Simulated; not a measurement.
Computed with an electronic-structure code on PBE0-D4/def2-TZVP structures; ΔE is electronic, products minus reactants. CBS: MP2 limit from def2 TZ/QZ plus the TZ coupled-cluster correction, frozen cores. Functionals use def2-TZVPP. B3LYP here is the variant with VWN-RPA as its local correlation; programs differ in this. HSE06 is defined as in plane-wave codes. Each species was taken in one conformer, which may not be the lowest.

Consider the substitution at a C–C bond: `CCCCCCC=O` + `CCCCC(=O)O` → `CCCCC(=O)OCCC` + `CCCC=O`.

| level | ΔE (kJ/mol) | difference from CCSD(T)/CBS |
| --- | --- | --- |
| LDA (SPW92) | 25.2 | -4.4 |
| PBE-D4 | 25.1 | -4.5 |
| revPBE-D4 | 25.2 | -4.4 |
| BLYP-D4 | 18.5 | -11.1 |
| B97M-V | 23.3 | -6.3 |
| PBE0-D4 | 27.6 | -2.0 |
| B3LYP-D4 | 20.7 | -8.9 |
| r2SCANh-D4 | 24.2 | -5.4 |
| r2SCAN0-D4 | 26.0 | -3.6 |
| HSE06-D4 | 27.6 | -2.0 |
| BHLYP-D4 | 21.9 | -7.7 |
| CAM-B3LYP-D4 | 20.6 | -9.0 |
| ωB97M-V | 26.8 | -2.8 |
| B2PLYP | 23.2 | -6.4 |
| PBE-QIDH | 30.0 | 0.4 |
| PBE | 24.2 | -5.4 |
| revPBE | 23.6 | -6.0 |
| BLYP | 16.7 | -12.9 |
| r2SCAN | 22.7 | -6.9 |
| PBE0 | 26.8 | -2.8 |
| B3LYP | 19.3 | -10.3 |
| r2SCANh | 24.0 | -5.6 |
| HSE06 | 26.9 | -2.7 |
| BHLYP | 20.8 | -8.8 |
| CAM-B3LYP | 19.8 | -9.8 |
| LC-ωPBE | 26.9 | -2.7 |
| RPA@PBE/def2-TZVPP | 24.3 | -5.3 |
| HF/def2-SVP | 12.9 | -16.7 |
| MP2/def2-SVP | 27.4 | -2.2 |
| CCSD/def2-SVP | 22.1 | -7.5 |
| CCSD(T)/def2-SVP | 21.6 | -8.0 |
| HF/def2-TZVPP | 19.0 | -10.6 |
| MP2/def2-TZVPP | 33.1 | 3.5 |
| SCS-MP2/def2-TZVPP | 28.9 | -0.7 |
| CCSD/def2-TZVPP | 28.1 | -1.5 |
| HF/def2-QZVPP | 19.0 | -10.6 |
| MP2/def2-QZVPP | 34.1 | 4.5 |
| SCS-MP2/def2-QZVPP | 30.1 | 0.5 |
| HF/CBS(def2) | 19.0 | -10.6 |
| CCSD/CBS(def2) | 30.0 | 0.4 |
| CCSD(T)/CBS | 29.6 | 0 |

Largest T1 diagnostic among the species: 0.013.

In def2-TZVPP, CCSD(T) changes the Hartree–Fock value by +8.8 kJ/mol (the triples alone add −0.4 kJ/mol) and MP2 changes it by +14.1 kJ/mol. Leaving LDA and LC-ωPBE aside and taking each functional with its dispersion term where it has one, the values spread over 11.5 kJ/mol, from BLYP-D4 to PBE-QIDH.

CCSD(T)/CBS has its own doubt, a few kJ/mol and more with outer-core shells, so smaller differences from it don't rank the levels.

Wall times of runs on species here (13 to 26 atoms): LC-wPBE/def2-TZVPP single point (4 runs), 2.2 to 3.8 s each on 2 to 4 threads, plus one NVIDIA H100 GPU for 3 of the runs; PBE-D4/def2-TZVPP single point (4 runs), 2.4 to 6.5 s each on 2 to 4 threads, plus one NVIDIA H100 GPU for 3 of the runs; wB97M-V/def2-TZVPP single point (4 runs), 4.5 to 10 s each on 2 to 4 threads, plus one NVIDIA H100 GPU for 3 of the runs; PBE0-D4/def2-TZVP vibrational analysis, 2.5 min on 4 threads. They ran on AMD EPYC 7R13 or Arm Neoverse V2. The hosts and some GPUs were shared, so the times are rough. The program was a development build.
